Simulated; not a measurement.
**Molecular dynamics of BClF2**

Input file:

```yaml
crystal:
  periodic: [false, false, false]
  atoms:
    - { symbol: B, position_ang: [0.0, 0.0, 0.002476] }
    - { symbol: Cl, position_ang: [0.0, 0.0, 1.828108] }
    - { symbol: F, position_ang: [1.158548, 0.0, -0.645292] }
    - { symbol: F, position_ang: [-1.158548, 0.0, -0.645292] }
basis:
  gaussian: { orbitals: STO-3G }
hamiltonian:
  xc: pbe
  dispersion: d4
md:
  timestep: 2.0
  n_steps: 150
  ensemble: nve
  temperature: 700.0
  initial_velocities: maxwell_boltzmann
  seed: 626299
```

Command:

```bash
$ dft run input.yaml --threads 1 --pin off --max-ram 2048MiB --backend cpu --events-out ev --progress --plain --runs-dir out
```

It starts from a relaxed structure.

Output, in part (step lines, the closing report, with atoms numbered from 0):

```
md step     0: t =     0.00 fs  T =   700.0 K  F+E_penalty+E_count = -18401.95385528 eV  E_kin = 0.180964 eV  conserved = -18401.77289128 eV  (21 SCF iters)
[... lines left out ...]
Total energy: -18401.89000522 eV, -676.2569844429 hartree
Atom 0 at     0.038986     0.001726     0.006038 Å, force    -1.313976    -0.026288    -0.765658 eV/Å
Atom 1 at    -0.020214     0.000276     1.853777 Å, force     0.293109     0.005973    -0.666619 eV/Å
Atom 2 at     1.177753    -0.000117    -0.697922 Å, force    -0.495745     0.008775     0.678579 eV/Å
Atom 3 at    -1.162218    -0.001380    -0.642585 Å, force     1.516613     0.011540     0.753699 eV/Å
Dipole moment:     0.037682     0.000860    -0.433134 e Å
```

The steps, from the saved trajectory:

```tsv
time (fs)	T (K)	potential energy less start (eV)	conserved less start (meV/atom)
0	700	0.000	0.00
10	358	0.090	0.34
20	205	0.130	0.54
30	361	0.089	0.27
40	423	0.073	0.25
50	554	0.039	0.26
60	394	0.081	0.40
70	187	0.135	0.63
80	275	0.112	0.49
90	516	0.049	0.23
100	507	0.052	0.45
110	238	0.123	0.75
120	310	0.103	0.56
130	237	0.122	0.62
140	410	0.077	0.50
150	527	0.048	0.68
160	197	0.134	0.96
170	233	0.123	0.63
180	302	0.106	0.71
190	414	0.077	0.80
200	384	0.085	0.86
210	300	0.106	0.77
220	211	0.129	0.69
230	210	0.130	0.82
240	511	0.052	0.85
250	371	0.088	0.83
260	231	0.124	0.62
270	345	0.094	0.55
280	219	0.128	0.81
290	421	0.075	0.80
300	462	0.064	0.60
```

The run went to its last step. The conserved energy stayed within 1 meV per atom of its start (net change 0.6 meV per atom), so the integration is sound. Over the second half the temperature averaged 0.51 of the 700 K drawn at the start: a run that starts near a minimum puts about half its kinetic energy into the potential. A run of 0.3 ps of so small a system gives no equilibrium averages. Limits of this set-up: minimal basis.

The same pairs are bonded in the first frame and the last. Pairs count as bonded within 1.25 times the sum of covalent radii (0.12 Å more for H–H).

Last frame:

```xyz
4
Properties=species:S:1:pos:R:3
B 0.039 0.002 0.006
Cl -0.020 0.000 1.854
F 1.178 0.000 -0.698
F -1.162 -0.001 -0.643
```

Time of the run: 110 s on 1 thread of Arm Neoverse V1, with other jobs on the host, peak memory 0.076 GiB.
